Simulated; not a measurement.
Consider the redistribution: `[SiH3][Si]1(Cl)CN1` + `C[SiH](O)P` → `O[SiH]([SiH3])P` + `C[Si]1(Cl)CN1`.

Isolated molecules relaxed with PBE0-D4/def2-TZVP; ΔE leaves out vibrations. CCSD(T)/CBS is the MP2 limit (def2-TZVPP, def2-QZVPP) plus CCSD(T) − MP2 in def2-TZVPP, frozen cores. Each species was taken in one conformer, which may not be the lowest.

```
             species  MP2/def2-TZVPP energy (Eh)
`[SiH3][Si]1(Cl)CN1`                 -1134.07034
        `C[SiH](O)P`                  -747.31886
   `O[SiH]([SiH3])P`                  -998.30579
     `C[Si]1(Cl)CN1`                  -883.08067
```

Task: Work out ΔE.

Result: ΔE = (-998.30579) + (-883.08067) − (-1134.07034) − (-747.31886) = 0.00274 Eh = +7.2 kJ/mol. CCSD(T)/CBS gives +6.2 kJ/mol.

Largest T1 diagnostic among the species: 0.014.

In def2-TZVPP, CCSD(T) changes the Hartree–Fock value by +3.2 kJ/mol (the triples alone add +1.0 kJ/mol) and MP2 changes it by +4.2 kJ/mol.

Wall-clock times of runs on species here (11 atoms): PBE0-D4/def2-TZVPP single point (4 runs), 2.9 to 3 s each; PBE0-D4/def2-TZVP vibrational analysis, 2.6 min. They ran on 4 threads of various AMD EPYC, Arm Neoverse and Intel Xeon processors. The hosts were shared, and the program was a development build.
